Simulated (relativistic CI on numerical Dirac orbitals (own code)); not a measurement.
**Radial parameters of No24+**

Calculated at this level of theory: Dirac-Coulomb-Breit CI, KLI orbitals optimised for each configuration, QED by a radiative potential, unscaled Slater integrals (own radial code, finite nucleus).

Slater integrals F^k, G^k are unscaled and averaged over j, outside the closed core [Kr] 4d10 4f14; ζ comes from projecting the Hamiltonian with its Breit term on Σ l·s of the shell.

- 5s2 5p6 5d9 5f: ζ(5d) = 62333, F^2(5d,5f) = 147880, F^4(5d,5f) = 100740, G^1(5d,5f) = 183290, G^3(5d,5f) = 117350, G^5(5d,5f) = 85583, ζ(5f) = 9626.4 cm⁻¹; <r>(5d) = 0.6547, <r^2>(5d) = 0.482, <r>(5f) = 0.7261, <r^2>(5f) = 0.5978 (bohr units).
- 5s2 5p6 5d9 6s: ζ(5d) = 62730, G^2(5d,6s) = 40721 cm⁻¹; <r>(5d) = 0.6533, <r^2>(5d) = 0.4801, <r>(6s) = 0.9514, <r^2>(6s) = 1.004 (bohr units).
- 5s2 5p6 5d9 5g: ζ(5d) = 62543, F^2(5d,5g) = 135090, F^4(5d,5g) = 89127, G^2(5d,5g) = 117600, G^4(5d,5g) = 83158, G^6(5d,5g) = 63046, ζ(5g) = 274.49 cm⁻¹; <r>(5d) = 0.6541, <r^2>(5d) = 0.4812, <r>(5g) = 0.8387, <r^2>(5g) = 0.7947 (bohr units).

Averages of the first 9 configurations, taken without configuration mixing, which lowers the lowest level and can move excited configurations by several eV; other configurations of the list can lie among them:

| Configuration | Parity | States | Average energy above the lowest level (eV) |
| --- | --- | --- | --- |
| 5s2 5p6 5d10 | even | 1 | 0.0 |
| 5s2 5p6 5d9 5f | odd | 140 | 167.5 |
| 5s2 5p6 5d9 6s | even | 20 | 161.7 |
| 5s2 5p6 5d9 5g | even | 180 | 324.3 |
| 5s2 5p5 5d10 5f | even | 84 | 359.9 |
| 5s2 5p6 5d9 6p | odd | 60 | 228.5 |
| 5s2 5p5 5d10 5g | odd | 108 | 517.2 |
| 5s2 5p6 5d9 6d | even | 100 | 304.5 |
| 5s 5p6 5d10 5f | odd | 28 | 530.6 |

Timing: the calculation behind this took 1.5 s of wall time on one thread of Arm Neoverse N1. The host was shared with other jobs.
